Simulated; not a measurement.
The mendelevium ion Md2+, configuration [Rn] 5f(up 7, down 6).

Calculated with a radial shooting solver on a logarithmic mesh with Libxc functionals: scalar-relativistic Kohn-Sham, SCAN, spin-polarised, spherical densities, finite nucleus; meta-GGA in the generalised Kohn-Sham scheme; Fermi nuclear charge, rms radius 5.89 fm (estimated from 0.836 A^(1/3) + 0.57 fm).

Energy parts (hartree):
part                       energy
total                 -35612.9598
kinetic                43760.0314
electron-nucleus      -91841.4138
Hartree                13030.4177
exchange-correlation    -561.9951

Orbitals (lengths in bohr, moments of r in powers of bohr; r(90%) holds 90 % of the orbital's charge):
orbital,occ.,eigenvalue (hartree),r(90%),<r^4>
1s up,1,-5379.110,0.0221,1.171e-07
1s down,1,-5379.110,0.0221,1.171e-07
2s up,1,-1045.635,0.0777,0.00001523
2s down,1,-1045.635,0.0777,0.00001523
2p up,3,-836.4074,0.0779,0.00001547
2p down,3,-836.4071,0.0779,0.00001547
3s up,1,-272.6248,0.188,0.0005352
3s down,1,-272.6202,0.188,0.0005352
3p up,3,-215.5863,0.201,0.0006937
3p down,3,-215.5809,0.201,0.0006936
3d up,5,-172.9608,0.190,0.0005455
3d down,5,-172.9557,0.190,0.0005455
4s up,1,-73.75004,0.392,0.01032
4s down,1,-73.74620,0.392,0.01032
4p up,3,-55.14846,0.432,0.01511
4p down,3,-55.14524,0.432,0.01511
4d up,5,-38.82658,0.457,0.01859
4d down,5,-38.82261,0.457,0.01858
4f up,7,-22.47697,0.459,0.01872
4f down,7,-22.47044,0.459,0.01870
5s up,1,-17.42086,0.784,0.1671
5s down,1,-17.39920,0.783,0.1669
5p up,3,-11.46565,0.895,0.2834
5p down,3,-11.43792,0.895,0.2832
5d up,5,-5.83999,1.06,0.5422
5d down,5,-5.81078,1.06,0.5434
5f up,7,-0.76183,1.73,4.468
5f down,6,-0.73884,1.74,4.651
6s up,1,-2.81230,1.76,4.261
6s down,1,-2.79967,1.77,4.270
6p up,3,-1.49333,2.29,11.93
6p down,3,-1.48212,2.30,12.04

The highest occupied level is 5f down at -20.105 eV. The electron density at the nucleus is 1.495e+07 e/bohr^3 (large components only). For comparison, the ionisation energy in NIST's Atomic Spectra Database is 24.3 eV (semi-empirical). In exact Kohn-Sham theory the highest level is minus the ionisation energy, but local and semilocal functionals leave it too shallow, through self-interaction and a potential that decays too fast; potentials with the right tail come closer. Summed over all electrons, <r^2> = 51.95 bohr^2, which gives a Langevin (diamagnetic) susceptibility term of -41.1 x 10^-6 cm^3/mol.

Beside tabulated values, note that scalar-relativistic runs lack spin-orbit coupling.

Timing: the calculation behind this needed 0.34 s of wall time on one thread (processor not recorded).
